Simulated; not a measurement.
`C[C](F)(Cl)[GeH3]` + `O=CO` → `O=C[O][GeH3]` + `CC(F)Cl`  (ligand exchange at a Ge–C bond)

Program: an electronic-structure code. Geometries: PBE0-D4/def2-TZVP. ΔE: electronic, gas phase. CCSD(T)/CBS adds triple-zeta CCSD(T) − MP2 to the extrapolated MP2 energy (def2 sets, frozen cores). This one scheme is used for every species. For Ge outer-core shells are correlated without core-valence functions, which leaves a few kJ/mol of doubt a bond. Scalar relativity is left out up to krypton. One conformer a species, not always the lowest.

```
            species  CCSD(T)/CBS(def2) energy (Eh)
`C[C](F)(Cl)[GeH3]`                    -2715.38274
             `O=CO`                     -189.60296
     `O=C[O][GeH3]`                    -2266.92775
          `CC(F)Cl`                     -638.08166
```

Work out ΔE.

ΔE = (-2266.92775) + (-638.08166) − (-2715.38274) − (-189.60296) = -0.02371 Eh = -62.3 kJ/mol.

Largest T1 diagnostic among the species: 0.016.

From PBE to PBE0 (25 % exact exchange), in def2-TZVPP and without D4, ΔE moves by −4.0 kJ/mol. The D4 term adds +5.4 kJ/mol with B3LYP and +3.0 kJ/mol with PBE0; it sums over pairs of atoms, weighted by their polarisabilities, and B3LYP, whose exchange is more repulsive, gets the larger term.

B3LYP here is the variant with VWN-RPA as its local correlation; programs differ in this.

Wall-clock times of runs on species here (5 to 11 atoms): PBE0-D4/def2-TZVPP single point (4 runs), 1.6 to 7.5 s each; PBE0-D4/def2-TZVP vibrational analysis (3 runs), 51 to 86 s each. They ran on 2 threads of various AMD EPYC and Intel Xeon processors (where recorded). Some hosts were shared with other jobs. The program was a development build.
